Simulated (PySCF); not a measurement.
Ranking problems on computed properties.

Each SMILES stands for a single optimised conformer of the isolated species (atoms past krypton carry core potentials, spin–orbit coupling is left out); the electronic structure was computed with PySCF and density fitting.

The conformers computed, where there is a choice (atom-mapped SMILES and torsion angles):
- `[CH3:1][CH:2]([CH3:3])[GeH2:4][GeH2:5][GeH3:6]`: C1–C2–Ge4–Ge5 55°, C2–Ge4–Ge5–Ge6 -84°
- `[CH3:1][CH2:2][CH2:3][AsH:4][CH3:5]`: C1–C2–C3–As4 64°, C2–C3–As4–C5 179°
- `[CH3:1][S:2][BH:3][PH2:4]`: C1–S2–B3–P4 6°, H–P4–B3–S2 -146°, H–P4–B3–S2 -47°
- `[CH3:1][CH2:2][C@H:3]([CH3:4])[AsH2:5]`: C1–C2–C3–C4 -63°, H–As5–C3–C2 -45°, H–As5–C3–C2 47°
- `[CH2:1]=[CH:2][C@@H:3]1[CH2:4][P@:5]1(=[S:6])[CH2:7][OH:8]`: C1–C2–C3–C4 -154°, C4–P5–C7–O8 101°, H–O8–C7–P5 54°
- `[CH2:1]=[C:2]1[CH:3]=[C:4]([O:5][CH:6]([F:7])[F:8])[CH2:9]1`: C3–C4–O5–C6 4°, C4–O5–C6–F7 165°
- `[CH3:1][CH2:2][N:3]([SiH3:4])[NH:5][CH3:6]`: C1–C2–N3–Si4 -83°, C2–N3–N5–C6 -107°
- `[CH2:1]=[CH:2][CH2:3][CH2:4][SiH2:5][SiH2:6][Cl:7]`: C1–C2–C3–C4 -115°, C2–C3–C4–Si5 179°, C3–C4–Si5–Si6 -179°, C4–Si5–Si6–Cl7 -178°
- `[CH3:1]/[C:2](=[CH:3]\[CH2:4][F:5])[C:6]([F:7])=[C:8]=[O:9]`: C2–C3–C4–F5 179°, C1–C2–C6–F7 180°

(1) Rank by smallest rotational constant, highest first (PBE0-D3(BJ)/def2-SVP).
A. `C[CH](C)[GeH2][GeH2][GeH3]` (C3H14Ge3)
B. `C[Te](C)(F)F` (C2H6F2Te)
C. `[C@H]([AsH2])(C)CC` (C4H11As)
D. `CSBP` (CH6BPS)
E. `CCC[AsH]C` (C4H11As)

(2) By how much do the two ends of that ranking differ?

(3) Rank by lowest triplet excitation (Tamm–Dancoff), highest first (TDA wB97X-D/def2-SVPD at GFN2-xTB geometries).
A. `C=C1C=C(OC(F)F)C1`
B. `CCN([SiH3])NC`
C. `C/C(=C\CF)C(F)=C=O`
D. `C=CCC[SiH2][SiH2]Cl`
E. `C=C[C@@H]1C[P@]1(=S)CO`

(4) Rank by dipole moment, lowest first (wB97X-D/def2-SVPD at GFN2-xTB geometries).
A. `C=C[C@@H]1C[P@]1(=S)CO`
B. `CCN([SiH3])NC`
C. `C=CCC[SiH2][SiH2]Cl`
D. `O=C=C(F)/C(C)=C/CF`

(5) By how much do the two ends of that ranking differ?

(6) Rank by electronic spatial extent ⟨r²⟩ about the centre of nuclear charge, lowest first (wB97X-D/def2-SVPD at GFN2-xTB geometries).
A. `CCN([SiH3])NC`
B. `C/C(=C\CF)C(F)=C=O`
C. `FC(OC1=CC(=C)C1)F`
D. `C(C=C)C[SiH2][SiH2]Cl`

(7) Rank by lowest singlet excitation, lowest first (TDDFT wB97X-D/def2-SVPD at GFN2-xTB geometries).
A. `C=CCC[SiH2][SiH2]Cl`
B. `C=C1C=C(C1)OC(F)F`
C. `C=C[C@@H]1C[P@]1(=S)CO`
D. `C/C(=C\CF)C(F)=C=O`

(8) Rank by HOMO–LUMO gap, lowest first (wB97X-D/def2-SVPD at GFN2-xTB geometries).
A. `C=C1C=C(OC(F)F)C1`
B. `C=CCC[SiH2][SiH2]Cl`
C. `C=C[C@@H]1C[P@]1(=S)CO`
D. `C/C(=C\CF)C(F)=C=O`

(9) By how much do the two ends of that ranking differ?

## Answers

(1) B (2.127 GHz), D (1.944 GHz), E (1.452 GHz), C (1.273 GHz), A (0.454 GHz).

(2) By 1.673 GHz, between `C[Te](C)(F)F` and `C[CH](C)[GeH2][GeH2][GeH3]`.

(3) B (5.86 eV), D (4.63 eV), E (3.98 eV), A (3.63 eV), C (2.02 eV).

(4) B (0.52 D), C (1.98 D), D (2.45 D), A (3.86 D).

(5) By 3.34 D, between `C=C[C@@H]1C[P@]1(=S)CO` and `CCN([SiH3])NC`.

(6) A (856 bohr²), C (1477 bohr²), B (1575 bohr²), D (2753 bohr²).

(7) D (2.40 eV), C (4.97 eV), B (5.94 eV), A (6.40 eV).

(8) D (7.78 eV), C (9.10 eV), A (9.75 eV), B (10.42 eV).

(9) By 2.64 eV, between `C=CCC[SiH2][SiH2]Cl` and `C/C(=C\CF)C(F)=C=O`.

Wall times: PBE0-D3(BJ)/def2-SVP geometry optimisation (5 runs, 10 to 20 atoms), 16 s to 6.7 min each; TDDFT wB97X-D/def2-SVPD (5 runs, 15 to 18 atoms), 47 s to 2.3 min each. They ran on one thread of various Arm Neoverse processors (where recorded). The times give a sense of scale, and aren't a controlled comparison. Some hosts were shared with other jobs, which can slow a run.
